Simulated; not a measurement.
def2 core potentials replace the inner electrons of Te. The geometry has C5v symmetry (within 0.05 Å) and had no frequency check at the DFT level, so a distortion to lower symmetry isn't ruled out.

Species: TeB11H11 (charge 0, multiplicity 1).

All values below come from an electronic-structure code with PBE0-D3(BJ)/def2-SVP. No frequencies were computed at this level.

Input:
```yaml
crystal:
  periodic: [false, false, false]
  atoms:
    - { symbol: Te, position_ang: [-1.160301, 1.877957, 1.057953] }
    - { symbol: B, position_ang: [0.567435, 1.664622, -0.44049] }
    - { symbol: B, position_ang: [-0.604194, -1.461189, 0.478382] }
    - { symbol: B, position_ang: [0.968693, -0.817154, 1.059951] }
    - { symbol: B, position_ang: [-1.098072, 0.982693, -1.056878] }
    - { symbol: B, position_ang: [0.913472, 0.913187, 1.272593] }
    - { symbol: B, position_ang: [-0.538522, -0.233461, 1.715562] }
    - { symbol: B, position_ang: [0.734506, -1.18876, -0.669741] }
    - { symbol: B, position_ang: [-0.930702, -0.751581, -1.139354] }
    - { symbol: B, position_ang: [0.440417, 0.331045, -1.557629] }
    - { symbol: B, position_ang: [1.614213, 0.290429, -0.198396] }
    - { symbol: B, position_ang: [-1.781633, -0.190419, 0.275989] }
    - { symbol: H, position_ang: [0.943236, 2.745641, -0.733092] }
    - { symbol: H, position_ang: [-0.968273, -2.545731, 0.760698] }
    - { symbol: H, position_ang: [1.683676, -1.459685, 1.741464] }
    - { symbol: H, position_ang: [-1.811331, 1.616892, -1.752973] }
    - { symbol: H, position_ang: [1.516196, 1.502143, 2.100456] }
    - { symbol: H, position_ang: [-0.885969, -0.394561, 2.833079] }
    - { symbol: H, position_ang: [1.292509, -2.09215, -1.17846] }
    - { symbol: H, position_ang: [-1.518402, -1.349544, -1.967335] }
    - { symbol: H, position_ang: [0.793063, 0.475909, -2.672611] }
    - { symbol: H, position_ang: [2.772478, 0.406726, -0.381114] }
    - { symbol: H, position_ang: [-2.942194, -0.323007, 0.451847] }
basis:
  gaussian: { orbitals: def2-svp }
hamiltonian:
  xc: pbe0
  dispersion: d3bj
relax:
  max_steps: 150
```

Output:

```
Functional definition: PBE0
2760 factors; integrals over basis functions are off by at most 3.7e-4 eV
mean field evaluation 1: about -14879.6331 eV, gradient 8.1e1 eV
mean field evaluation 2: about -14673.9577 eV, gradient 2.7e2 eV
mean field evaluation 4: about -14899.2200 eV, gradient 2.6e1 eV
mean field evaluation 8: about -14901.5056 eV, gradient 5.7e-1 eV
mean field evaluation 16: about -14901.5067 eV, gradient 3.3e-5 eV
mean field -14901.50665687 eV, -547.6202690362 hartree, gradient 3.4e-5 eV, S^2 0.000000; 0 other end points of the search recorded, 0 dependent functions left out
reference -14901.50669328 eV, -547.6202703741 hartree; 45, 45 occupied and 190, 190 virtual orbitals, 2760 factors
relax step   1: F+E_penalty+E_count = -14902.52602524 eV  Δ(F+E_penalty+E_count) = +0.000e0 eV  max|allowed force component| = 6.950e-1 eV/Å  Δτ_max = 0.0000 Å  (29 SCF iters, accepted)
these checks for a lower state are left out or cut short: starts, cluster_reference, orbital_swaps, neighbouring_geometries, increment
2760 factors; integrals over basis functions are off by at most 3.9e-4 eV
mean field -14901.60690406 eV, -547.6239530521 hartree, gradient 2.6e-5 eV, S^2 0.000000; 0 other end points of the search recorded, 0 dependent functions left out
reference -14901.60694070 eV, -547.6239543987 hartree; 45, 45 occupied and 190, 190 virtual orbitals, 2760 factors
relax step   2: F+E_penalty+E_count = -14902.62267614 eV  Δ(F+E_penalty+E_count) = -9.665e-2 eV  max|allowed force component| = 2.468e-1 eV/Å  Δτ_max = 0.0294 Å  (32 SCF iters, accepted)
these checks for a lower state are left out or cut short: starts, cluster_reference, orbital_swaps, neighbouring_geometries, increment
2760 factors; integrals over basis functions are off by at most 4.0e-4 eV
mean field evaluation 32: about -14901.6212 eV, gradient 2.6e-5 eV
mean field -14901.62120581 eV, -547.6244786318 hartree, gradient 2.6e-5 eV, S^2 0.000000; 0 other end points of the search recorded, 0 dependent functions left out
reference -14901.62124255 eV, -547.6244799820 hartree; 45, 45 occupied and 190, 190 virtual orbitals, 2760 factors
relax step   3: F+E_penalty+E_count = -14902.63411850 eV  Δ(F+E_penalty+E_count) = -1.144e-2 eV  max|allowed force component| = 6.096e-2 eV/Å  Δτ_max = 0.0126 Å  (32 SCF iters, accepted)
these checks for a lower state are left out or cut short: starts, cluster_reference, orbital_swaps, neighbouring_geometries, increment
2760 factors; integrals over basis functions are off by at most 4.0e-4 eV
mean field -14901.62137018 eV, -547.6244846724 hartree, gradient 2.0e-5 eV, S^2 0.000000; 0 other end points of the search recorded, 0 dependent functions left out
reference -14901.62140692 eV, -547.6244860227 hartree; 45, 45 occupied and 190, 190 virtual orbitals, 2760 factors
relax step   4: F+E_penalty+E_count = -14902.63437285 eV  Δ(F+E_penalty+E_count) = -2.544e-4 eV  max|allowed force component| = 2.773e-2 eV/Å  Δτ_max = 0.0054 Å  (25 SCF iters, accepted)
these checks for a lower state are left out or cut short: starts, cluster_reference, orbital_swaps, neighbouring_geometries, increment
2760 factors; integrals over basis functions are off by at most 4.0e-4 eV
mean field -14901.62141882 eV, -547.6244864600 hartree, gradient 1.3e-5 eV, S^2 0.000000; 0 other end points of the search recorded, 0 dependent functions left out
reference -14901.62145557 eV, -547.6244878103 hartree; 45, 45 occupied and 190, 190 virtual orbitals, 2760 factors
relax step   5: F+E_penalty+E_count = -14902.63447222 eV  Δ(F+E_penalty+E_count) = -9.937e-5 eV  max|allowed force component| = 2.785e-3 eV/Å  Δτ_max = 0.0024 Å  (25 SCF iters, accepted)
2760 factors; integrals over basis functions are off by at most 4.0e-4 eV
mean field -14901.62141882 eV, -547.6244864600 hartree, gradient 1.3e-5 eV, S^2 0.000000; 1 other end points of the search recorded, 0 dependent functions left out
reference -14901.62145557 eV, -547.6244878103 hartree; 45, 45 occupied and 190, 190 virtual orbitals, 2760 factors
Total energy: -14902.63450896 eV, -547.6617168359 hartree
Atom 0 at    -1.151653     1.864239     1.050099 Å, force    -0.000716     0.001029     0.000639 eV/Å
Atom 1 at     0.581615     1.677103    -0.452357 Å, force     0.000287     0.000209    -0.000219 eV/Å
Atom 2 at    -0.593854    -1.469371     0.469125 Å, force     0.000870    -0.000328    -0.000747 eV/Å
Atom 3 at     0.973416    -0.827668     1.048534 Å, force     0.000187    -0.000602    -0.000974 eV/Å
Atom 4 at    -1.106760     0.985788    -1.076457 Å, force    -0.000323     0.000101    -0.000392 eV/Å
Atom 5 at     0.931874     0.915509     1.284115 Å, force     0.000371     0.000080     0.000286 eV/Å
Atom 6 at    -0.539814    -0.246523     1.732965 Å, force    -0.000091    -0.000164     0.000365 eV/Å
Atom 7 at     0.741571    -1.200386    -0.676168 Å, force    -0.001714     0.002785     0.001570 eV/Å
Atom 8 at    -0.919068    -0.762428    -1.142798 Å, force     0.001037    -0.000612    -0.000083 eV/Å
Atom 9 at     0.447066     0.316328    -1.559470 Å, force     0.000360    -0.001089     0.000149 eV/Å
Atom 10 at     1.616672     0.276008    -0.205165 Å, force    -0.000165    -0.001050    -0.000426 eV/Å
Atom 11 at    -1.799710    -0.203098     0.274122 Å, force    -0.000281    -0.000079    -0.000013 eV/Å
Atom 12 at     0.952545     2.781049    -0.739825 Å, force    -0.000217    -0.000001     0.000165 eV/Å
Atom 13 at    -0.992167    -2.558267     0.780696 Å, force     0.000304     0.000101    -0.000246 eV/Å
Atom 14 at     1.692875    -1.458842     1.773391 Å, force    -0.000074    -0.000054    -0.000391 eV/Å
Atom 15 at    -1.834735     1.639719    -1.770254 Å, force     0.000014     0.000069     0.000181 eV/Å
Atom 16 at     1.530899     1.523696     2.126851 Å, force    -0.000210     0.000066    -0.000021 eV/Å
Atom 17 at    -0.898771    -0.394764     2.867911 Å, force    -0.000031     0.000205    -0.000078 eV/Å
Atom 18 at     1.310309    -2.121012    -1.194751 Å, force     0.000102    -0.000165    -0.000093 eV/Å
Atom 19 at    -1.549366    -1.347074    -1.980851 Å, force     0.000372    -0.000061     0.000127 eV/Å
Atom 20 at     0.791144     0.501071    -2.694770 Å, force     0.000049    -0.000332     0.000226 eV/Å
Atom 21 at     2.794985     0.431998    -0.374490 Å, force    -0.000226    -0.000337    -0.000096 eV/Å
Atom 22 at    -2.978773    -0.323074     0.459448 Å, force     0.000096     0.000229     0.000072 eV/Å
Dipole moment:    -0.544718     0.881781     0.496681 e Å
```

Cost: around 5 core-minutes (rough).
